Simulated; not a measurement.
B IV, 2 electrons, occupied as 1s1.5 2p0.5 (fractional occupations, a model configuration). Method: Dirac Kohn-Sham, PBEsol, spin-unpolarised, spherical densities, finite nucleus; open shells fill j = l - 1/2 first; Fermi nuclear charge, rms radius 2.406 fm; computed with a radial shooting solver on a logarithmic mesh with Libxc functionals.

Normalised radial functions P(r) = r R(r) (large component), r in bohr:

r         2p1/2   2p3/2
0.01107  0.0009  0.0008
0.01353  0.0013  0.0013
0.01639  0.0019  0.0018
0.02002  0.0027  0.0027
0.02445  0.0040  0.0040
0.02963  0.0058  0.0058
0.03618  0.0086  0.0085
0.04384  0.0123  0.0122
0.05355  0.0179  0.0178
0.06489  0.0256  0.0255
0.07925  0.0368  0.0367
0.0968   0.0526  0.0524
0.1173   0.0735  0.0733
0.1433   0.1031  0.1028
0.1736   0.1409  0.1407
0.212    0.1924  0.1921
0.2569   0.2553  0.2549
0.3138   0.3357  0.3353
0.3832   0.4307  0.4303
0.4643   0.5322  0.5318
0.5672   0.6415  0.6412
0.6872   0.7386  0.7383
0.8394   0.8154  0.8152
1.017    0.8487  0.8486
1.242    0.8250  0.8250
1.517    0.7328  0.7330
1.838    0.5894  0.5896
2.245    0.4125  0.4127
2.721    0.2518  0.2520
3.323    0.1240  0.1241
4.026    0.0500  0.0501
4.918    0.0146  0.0146

2p1/2: eigenvalue -42.224 eV, 0 radial nodes, <r> = 1.32 bohr, 90 % of the charge inside 2.13 bohr. 2p3/2 (empty): eigenvalue -42.212 eV, 0 radial nodes, <r> = 1.32 bohr, 90 % of the charge inside 2.13 bohr.

Time and hardware: the calculation behind this took 0.04 s of wall time on one thread (processor not recorded).
